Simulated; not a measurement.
Results of a calculation; reference values are marked as such.
Ra LXX, configuration [Ar] 3d1. Level of theory: scalar-relativistic Kohn-Sham, LDA (Slater exchange, Perdew-Zunger correlation), spin-polarised, spherical densities, finite nucleus; open shells are filled with parallel spins first (spin-orbit coupling, left out, can overturn this in heavy ions); Fermi nuclear charge, rms radius 5.7211 fm (a radial shooting solver on a logarithmic mesh with Libxc functionals). Some entries of the table are withheld. Estimate them.

orbital,occ.,eigenvalue (eV),r(max) (bohr),<1/r> (bohr^-1)
1s up,1,-109679.7,0.008792,113.4
1s down,1,-109679.5,0.008792,113.4
2s up,1,-24622.51,0.05154,26.89
2s down,1,-24615.44,0.05153,26.90
2p up,3,-21647.84,0.04346,(1)
2p down,3,-21641.84,0.04345,(2)
3s up,1,-9587.211,0.1410,(3)
3s down,1,-9578.764,0.1411,(4)
3p up,3,-8730.445,0.1411,(5)
3p down,3,-8722.126,0.1411,(6)
3d up,1,-8076.108,0.1129,8.835
3d down,0,-8065.692,0.1129,8.832

Answer. 
(1) 2p up <1/r> (bohr^-1): 22.98
(2) 2p down <1/r> (bohr^-1): 22.99
(3) 3s up <1/r> (bohr^-1): 10.58
(4) 3s down <1/r> (bohr^-1): 10.57
(5) 3p up <1/r> (bohr^-1): 9.467
(6) 3p down <1/r> (bohr^-1): 9.461

Cost: the run behind this took 0.16 s of wall time on one thread (processor not recorded).
